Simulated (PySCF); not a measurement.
C5H7F, SMILES C=C(F)/C=C/C. Heavy atoms are numbered as in [CH2:1]=[C:2]([F:3])/[CH:4]=[CH:5]/[CH3:6]. Hydrogens are named by the atom that carries them.

The structure is a stationary point at PBE0-D3(BJ)/def2-SVP. Other conformers were not sampled.

These are PySCF with PBE/def2-TZVP values and carry that method's errors.

ESP charges are fitted to the potential on shells at 1.4 to 2.0 van der Waals radii. Atomic charges (e), one atom of each kind:

```json
[
 {"atom": "C1 (CH2)", "meta-Löwdin": "-0.34", "ESP fit": "-0.66", "Löwdin": "-0.21", "IAO": "-0.39", "Mulliken": "-0.34"},
 {"atom": "C2", "meta-Löwdin": "0.29", "ESP fit": "0.43", "Löwdin": "-0.34", "IAO": "0.29", "Mulliken": "0.28"},
 {"atom": "F3", "meta-Löwdin": "-0.25", "ESP fit": "-0.18", "Löwdin": "0.22", "IAO": "-0.26", "Mulliken": "-0.17"},
 {"atom": "C4 (CH)", "meta-Löwdin": "-0.16", "ESP fit": "-0.46", "Löwdin": "-0.16", "IAO": "-0.19", "Mulliken": "-0.21"},
 {"atom": "C5 (CH)", "meta-Löwdin": "-0.09", "ESP fit": "0.17", "Löwdin": "-0.17", "IAO": "-0.12", "Mulliken": "-0.08"},
 {"atom": "C6 (CH3)", "meta-Löwdin": "-0.35", "ESP fit": "-0.51", "Löwdin": "-0.30", "IAO": "-0.43", "Mulliken": "-0.33"},
 {"atom": "H on C1", "meta-Löwdin": "0.14", "ESP fit": "0.22", "Löwdin": "0.13", "IAO": "0.16", "Mulliken": "0.12"},
 {"atom": "H on C4", "meta-Löwdin": "0.12", "ESP fit": "0.21", "Löwdin": "0.15", "IAO": "0.15", "Mulliken": "0.10"},
 {"atom": "H on C5", "meta-Löwdin": "0.12", "ESP fit": "0.09", "Löwdin": "0.15", "IAO": "0.15", "Mulliken": "0.12"},
 {"atom": "H on C6", "meta-Löwdin": "0.13", "ESP fit": "0.15", "Löwdin": "0.13", "IAO": "0.16", "Mulliken": "0.13"}
]
```

Computed Mayer and Wiberg (Löwdin basis) orders of the bonds:
```json
[
 {"bond": "C1–C2", "Mayer": "1.78", "Wiberg": "2.01"},
 {"bond": "C2–F3", "Mayer": "1.09", "Wiberg": "1.71"},
 {"bond": "C2–C4", "Mayer": "1.11", "Wiberg": "1.28"},
 {"bond": "C4–C5", "Mayer": "1.81", "Wiberg": "1.93"},
 {"bond": "C5–C6", "Mayer": "1.00", "Wiberg": "1.33"}
]
```
